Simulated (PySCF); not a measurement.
Ranking problems on computed properties.

Each SMILES stands for a single optimised conformer of the isolated species, non-relativistic unless stated. Electronic properties by PySCF.

The conformers computed, where there is a choice (atom-mapped SMILES and torsion angles):
- `[CH3:1][C:2]#[C:3][C:4]([Cl:5])([Cl:6])[SiH2:7][F:8]`: C3–C4–Si7–F8 -56°
- `[O:1]=[CH:2][C:3]1([O:4][CH2:5][SiH3:6])[CH2:7][SiH2:8][CH2:9]1`: O1–C2–C3–O4 -165°, C2–C3–O4–C5 69°, C3–O4–C5–Si6 -175°
- `[CH2:1]=[CH:2][Si@H:3]([SiH3:4])[Cl:5]`: C1–C2–Si3–Si4 110°
- `[CH3:1][NH:2][SiH:3]([NH2:4])[NH:5][CH3:6]`: C1–N2–Si3–N4 -61°, N2–Si3–N5–C6 -70°, H–N4–Si3–N2 -177°, H–N4–Si3–N2 -42°
- `[CH2:1]=[C:2]([CH3:3])[Si@@H:4]1[CH2:5][C@@H:6]1[SiH:7]([OH:8])[OH:9]`: C1–C2–Si4–C5 -174°, C5–C6–Si7–O8 -174°, H–O8–Si7–C6 -54°, H–O9–Si7–C6 -137°
- `[CH2:1]=[CH:2][CH2:3][SiH2:4][F:5]`: C1–C2–C3–Si4 -108°, C2–C3–Si4–F5 -179°

Question: Rank by smallest rotational constant, highest first (GFN2-xTB).
A. `C/C([SiH3])=C/F`
B. `C=C(C)[Si@@H]1C[C@@H]1[SiH](O)O`
C. `O=CC1(OC[SiH3])C[SiH2]C1`
D. `C=C[Si@H]([SiH3])Cl`
E. `CC#CC(Cl)(Cl)[SiH2]F`
F. `C[C@]1(Cl)C=CC1`
G. `FC1C[SiH2]C1`
H. `CN[SiH](N)NC`

Answer: G (2.350 GHz), F (2.134 GHz), A (1.975 GHz), H (1.416 GHz), D (1.191 GHz), E (0.728 GHz), B (0.671 GHz), C (0.546 GHz).

Q: Give the two extremes of that set in cm⁻¹.

A: `O=CC1(OC[SiH3])C[SiH2]C1`: 0.0182 cm⁻¹; `FC1C[SiH2]C1`: 0.0784 cm⁻¹.

Question: Rank by electronic spatial extent ⟨r²⟩ about the centre of nuclear charge, highest first (CAM-B3LYP/def2-SVPD at GFN2-xTB geometries).
A. `FC1C[SiH2]C1`
B. `N[SiH](NC)NC`
C. `F[C@H]1CC[SiH2]1`
D. `C=CC[SiH2]F`
E. `C=C[Si@H]([SiH3])Cl`
F. `[SiH3]/C(=C\F)C`

Answer: E (1032 bohr²), B (913 bohr²), D (733 bohr²), F (623 bohr²), A (545 bohr²), C (530 bohr²).

Q: Give the two extremes of that set in Å².

A: `F[C@H]1CC[SiH2]1`: 149 Å²; `C=C[Si@H]([SiH3])Cl`: 289 Å².

Question: Rank by lowest triplet excitation (Tamm–Dancoff), highest first (TDA CAM-B3LYP/def2-SVPD at GFN2-xTB geometries).
A. `C1(F)C[SiH2]C1`
B. `[SiH2](CC=C)F`
C. `F[C@H]1CC[SiH2]1`
D. `C/C(=C/F)[SiH3]`
E. `CN[SiH](N)NC`

Answer: A (6.62 eV), C (6.08 eV), E (5.80 eV), B (4.34 eV), D (4.19 eV).

Question: Rank by lowest singlet excitation, lowest first (TDDFT CAM-B3LYP/def2-SVPD at GFN2-xTB geometries).
A. `[SiH2]1CC(F)C1`
B. `C=CC[SiH2]F`
C. `N(C)[SiH](N)NC`
D. `C/C([SiH3])=C/F`
E. `C=C[Si@H]([SiH3])Cl`

Answer: C (6.02 eV), E (6.30 eV), B (6.58 eV), D (6.80 eV), A (7.49 eV).

Question: Rank by HOMO energy, lowest first (CAM-B3LYP/def2-SVPD at GFN2-xTB geometries).
A. `N(C)[SiH](N)NC`
B. `C=CC[SiH2]F`
C. `FC1C[SiH2]C1`
D. `Cl[Si@H](C=C)[SiH3]`

Answer: C (-9.69 eV), D (-9.19 eV), B (-8.78 eV), A (-7.91 eV).

Q: Give the two extremes of that set in hartree.

A: `FC1C[SiH2]C1`: -0.356 Eh; `CN[SiH](N)NC`: -0.291 Eh.

Question: Rank by HOMO–LUMO gap, lowest first (CAM-B3LYP/def2-SVPD at GFN2-xTB geometries).
A. `F[C@H]1CC[SiH2]1`
B. `C=CC[SiH2]F`
C. `C/C([SiH3])=C/F`
D. `FC1C[SiH2]C1`

Answer: B (9.53 eV), C (9.66 eV), A (10.01 eV), D (10.69 eV).

Cost: 10 timed runs behind this (inputs of 12 to 21 atoms) took 20 s to 1.9 min of wall time each (median 37 s), on one thread of Arm Neoverse N1 or Arm Neoverse V1 (where recorded). Among them: TDDFT CAM-B3LYP/def2-SVPD (6 runs, 12 to 17 atoms), 20 to 88 s each; TDDFT B3LYP/def2-SVPD (2 runs, 13 atoms), 22 to 93 s each. This isn't a like-for-like benchmark. Some hosts were shared with other jobs, which can slow a run.
